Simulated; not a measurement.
A set of 12 reactions (redistribution), with CCSD(T)/CBS values in kJ/mol:

| reaction | ΔE |
| --- | --- |
| `C[CH2][Sn][CH3]` + `O[SiH2]B(F)Cl` → `C[CH2][Sn][Cl]` + `CB(F)[SiH2]O` | -74.8 |
| `CCO[SiH2]OC` + `[CH3][InH][Cl]` → `CO[SiH3]` + `CC[O][In]([CH3])[Cl]` | 74.1 |
| `[OH][GeH]([OH])[SiH3]` + `FCO[SiH2]Br` → `[OH][GeH]([OH])[CH2]F` + `[SiH3]O[SiH2]Br` | -124.3 |
| `C[O][Ti]([NH2])([NH2])[NH2]` + `[F][GeH3]` → `[NH2][Ti]([NH2])([NH2])[F]` + `C[O][GeH3]` | -9.2 |
| `C[BH][ZnH]` + `C=C[SiH2][AlH2]` → `CB[SiH2][AlH2]` + `C=[CH][ZnH]` | -14.8 |
| `C[SiH](O)[SiH2]O` + `BCI` → `BC[SiH2]O` + `C[SiH](O)I` | -148.2 |
| `N[Si](O)(Cl)Br` + `BN([SiH3])CC` → `N[SiH](O)Br` + `BN(CC)[SiH2]Cl` | -7.8 |
| `CN[SiH](O)Br` + `[F][In]([F])[Cl]` → `O[SiH](Cl)Br` + `C[NH][In]([F])[F]` | 57.6 |
| `SB1N=CO1` + `[CH3][GaH][CH2]F` → `FCB1N=CO1` + `[CH3][GaH][SH]` | -52.1 |
| `B[CH]([SiH3])[ZnH]` + `CBCCF` → `BCCBC` + `F[CH]([SiH3])[ZnH]` | 120.9 |
| `N[SiH2]C(N)[SiH3]` + `CNBF` → `FBN[SiH3]` + `CC(N)[SiH2]N` | -87.9 |
| `[CH3][AlH][SH]` + `[SiH3][SiH2][S][GeH3]` → `[CH3][AlH][S][GeH3]` + `[SiH3][SiH2]S` | 3.1 |

Gas-phase electronic energies from the program, PBE0-D4/def2-TZVP geometries. CBS: MP2 limit from def2 TZ/QZ plus the TZ coupled-cluster correction, frozen cores. This one scheme is used for every species. DFT in def2-TZVPP. B3LYP here is the variant with VWN-RPA as its local correlation; programs differ in this. def2 core potentials past Kr. For Br, Ga, Ge, I, In, Sn, Ti outer-core shells are correlated without core-valence functions, which leaves a few kJ/mol of doubt a bond. Scalar relativity is left out up to krypton. One conformer a species, not always the lowest. Close contacts that the SMILES don't draw, and that count in the energies: I···B 2.50 Å in `BCI`.

Q: Give the mean, mean absolute and largest difference (level minus CCSD(T)/CBS, kJ/mol) for: r2SCAN-D4, PBE0-D4, B3LYP-D4, PBE, r2SCAN, PBE0, B3LYP, HF/def2-TZVPP, MP2/def2-TZVPP, CCSD/def2-TZVPP, CCSD(T)/def2-TZVPP, MP2/def2-QZVPP, HF/CBS(def2), CCSD/CBS(def2). (Best estimate.)

A: Computed: 
```
             level  mean  mean absolute  largest
         r2SCAN-D4   1.0            4.4     13.4
           PBE0-D4   3.2            5.4     20.5
          B3LYP-D4   1.1            4.1     -8.7
               PBE   3.1            8.7     30.2
            r2SCAN   0.8            4.5     13.4
              PBE0   2.6            5.5     20.6
             B3LYP   0.0            4.5    -10.8
     HF/def2-TZVPP  -2.8           13.0    -30.5
    MP2/def2-TZVPP  -0.1            3.6      8.9
   CCSD/def2-TZVPP   0.8            2.7      9.1
CCSD(T)/def2-TZVPP   1.8            2.6      7.3
    MP2/def2-QZVPP  -1.2            3.3     -9.3
      HF/CBS(def2)  -3.0           13.5    -31.1
    CCSD/CBS(def2)  -1.0            2.7     -6.1
```

The largest T1 diagnostic in the set is 0.024, for `[NH2][Ti]([NH2])([NH2])[F]` (customary mark 0.02).

CCSD(T)/CBS is a level of theory with its own doubt, and the functionals carry their triple-zeta basis error, so these figures describe this set and don't rank the functionals.

Wall-clock times of runs on species here (4 to 16 atoms): PBE0-D4/def2-TZVPP single point (48 runs), 1.4 to 8.5 s each on 2 to 4 threads, plus one NVIDIA H100 GPU for 5 of the runs; B3LYP-D4/def2-TZVPP single point (48 runs), 2.2 to 12 s each on 2 to 4 threads, plus one NVIDIA H100 GPU for 5 of the runs; CCSD(T)/def2-QZVPP single point (2 runs), 10 to 23 s each on one NVIDIA H100 GPU, with 2 threads; MP2/def2-QZVPP single point (42 runs), 2.6 to 62 s each on 2 to 4 threads, plus one NVIDIA H100 GPU for 8 of the runs; CCSD(T)/def2-TZVPP single point (44 runs), 2 s to 24 min each on 2 to 4 threads, plus one NVIDIA H100 GPU for 9 of the runs; PBE0-D4/def2-TZVP vibrational analysis (33 runs), 36 s to 7.2 min each on 2 to 4 threads, plus one NVIDIA H100 GPU for 4 of the runs. They ran on various AMD EPYC, Arm Neoverse and Intel Xeon processors (where recorded). Some hosts and some GPUs were shared with other jobs. The program was a development build.
